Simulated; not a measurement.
Reactions of `[NH2][SnH]([OH])[F]`.

Calculated with an electronic-structure code (gas phase, PBE0-D4/def2-TZVP geometries, no zero-point term in ΔE). CCSD(T)/CBS is the MP2 limit (def2-TZVPP, def2-QZVPP) plus CCSD(T) − MP2 in def2-TZVPP, frozen cores. This one scheme is used for every species. Elements past krypton have def2 core potentials. For Sn outer-core shells are correlated without core-valence functions, which leaves a few kJ/mol of doubt a bond. Each species was taken in one conformer, which may not be the lowest. Close contacts that the SMILES don't draw, and that count in the energies: Cl···Al 2.50 Å in `[CH3][Al]([AlH2])[CH2]Cl`.

```tsv
reaction	HF/CBS(def2) (kJ/mol)	CCSD(T)/CBS(def2) (kJ/mol)
`[NH2][SnH]([OH])[F]` + `CB(N)[SiH2]Cl` → `[CH3][SnH]([NH2])[OH]` + `NB(F)[SiH2]Cl`	-51	-50
`[NH2][SnH]([OH])[F]` + `C=C=C(Cl)O[SiH3]` → `[NH2][SnH]([F])[O][SiH3]` + `C=C=C(O)Cl`	-27	-19
`[NH2][SnH]([OH])[F]` + `CB(N)Cl` → `[NH2][SnH]([OH])[Cl]` + `CB(N)F`	-93	-76
`[NH2][SnH]([OH])[F]` + `CC[SiH2]F` → `[CH3][SnH]([NH2])[F]` + `OC[SiH2]F`	108	107
`[NH2][SnH]([OH])[F]` + `BC[SiH2][NH][AlH2]` → `[BH2][SnH]([OH])[F]` + `NC[SiH2][NH][AlH2]`	124	134
`[NH2][SnH]([OH])[F]` + `O[SiH2][SiH](F)Cl` → `[NH2][SnH]([F])[Cl]` + `O[SiH2][SiH](O)F`	-81	-67
`[NH2][SnH]([OH])[F]` + `[CH3][Al]([AlH2])[CH2]Cl` → `[OH][SnH]([F])[CH2]Cl` + `[CH3][Al]([NH2])[AlH2]`	-61	-60
`[NH2][SnH]([OH])[F]` + `O[SiH](F)N[SiH2]F` → `[NH2][SnH2][F]` + `O[Si@@H](F)N[Si@@H](O)F`	-100	-91
`[NH2][SnH]([OH])[F]` + `CN(C)[Si]N` → `C[N](C)[SnH]([OH])[F]` + `N[Si]N`	6	7
`[NH2][SnH]([OH])[F]` + `CCC=O` → `[NH2][SnH]([OH])[CH]=O` + `CCF`	175	167
```

Largest T1 diagnostic: 0.015, for `[NH2][SnH]([OH])[CH]=O`.

Wall-clock times of runs on species here (7 to 14 atoms): PBE0-D4/def2-TZVPP single point (31 runs), 0.95 to 8.5 s each on 2 to 4 threads, plus one NVIDIA H100 GPU for 3 of the runs; PBE0-D4/def2-TZVP vibrational analysis (19 runs), 27 s to 3.4 min each on 2 to 4 threads, plus one NVIDIA H100 GPU for one of the runs. They ran on various AMD EPYC and Arm Neoverse processors (where recorded). Some hosts and some GPUs were shared, and the program was a development build.
